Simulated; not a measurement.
Rn XXXIII, 54 electrons, occupied as [Kr] 4d10 4f8 (the NIST ground configuration).

Calculated with a radial shooting solver on a logarithmic mesh with Libxc functionals: scalar-relativistic Kohn-Sham, LB94 model potential, spin-polarised, spherical densities, finite nucleus; open shells are filled with parallel spins first (spin-orbit coupling, left out, can overturn this in heavy ions); Fermi nuclear charge, rms radius 5.6915 fm.

Energy parts (hartree):
kinetic: 26502.0615
electron-nucleus: -55600.7218
Hartree: 6445.8543
(The LB94 potential has no energy functional, so no total or exchange-correlation energy is given.)

Orbitals (lengths in bohr, moments of r in powers of bohr):
orbital	occ.	eigenvalue (hartree)	<r^4>
1s down	1	-3674.453	2.768e-07
1s up	1	-3674.453	2.768e-07
2s down	1	-703.4562	0.00003905
2s up	1	-703.4468	0.00003905
2p down	3	-603.2151	0.00003346
2p up	3	-603.2073	0.00003346
3s up	1	-203.3304	0.001373
3s down	1	-203.2992	0.001369
3p up	3	-174.9382	0.001559
3p down	3	-174.8940	0.001552
3d up	5	-147.7532	0.001189
3d down	5	-147.7285	0.001183
4s up	1	-76.94786	0.02598
4s down	1	-76.57933	0.02610
4p up	3	-67.31527	0.03337
4p down	3	-66.96681	0.03359
4d up	5	-56.89585	0.03868
4d down	5	-56.55621	0.03902
4f up	7	-45.92638	0.03640
4f down	1	-45.60056	0.03679
5s up	0	-39.62552	0.2845
5s down	0	-39.46831	0.2872
5p up	0	-35.77886	0.3671
5p down	0	-35.63561	0.3711

The highest occupied level is 4f down at -1240.9 eV. Spin moment in Bohr magnetons: 6. Summed over all electrons, <r^2> = 4.535 bohr^2, which gives a Langevin (diamagnetic) susceptibility term of -3.59 x 10^-6 cm^3/mol. The spin density at the nucleus is -15.83 e/bohr^3 (1s 0.15, 2s 5.44, 3s -72.28, 4s 50.86).

Time and hardware: the run behind this took 0.4 s on one thread (processor not recorded).
